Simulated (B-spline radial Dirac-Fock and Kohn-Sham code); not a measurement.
Auger parameter of hassium: the N7 level and its strongest N7-OO line

Model: Dirac-Fock energy differences between relaxed states, corrected for Breit and QED terms. Program: a radial finite-basis atomic code. The modified Auger parameter α′ is the binding energy plus the kinetic energy of the Auger electron; it does not depend on the energy zero. For free ions it tends to fall with charge, since less charge screens the final holes.

```csv
species,configuration,binding 4f7/2 (eV),Auger line,kinetic (eV),α′ (eV)
Hs⁵⁺,[Rn] 5f14 6d3,903.0,O4O5 J=4,273.9,1176.9
Hs⁶⁺,[Rn] 5f14 6d2,918.9,O4O5 J=4,257.6,1176.5
Hs⁷⁺,[Rn] 5f14 6d1,935.5,O4O5 J=4,240.7,1176.3
```

Values without a named source are computed, but for edge energies of neutral atoms, which are taken from tables.

Cost: of two of the runs behind this, the shorter took 46 s of wall time and the longer 70 s, on one thread of AMD EPYC 7R43 (Zen 3) or Intel Xeon 6975P-C (Granite Rapids). The hosts were shared with other jobs, which can slow a run.
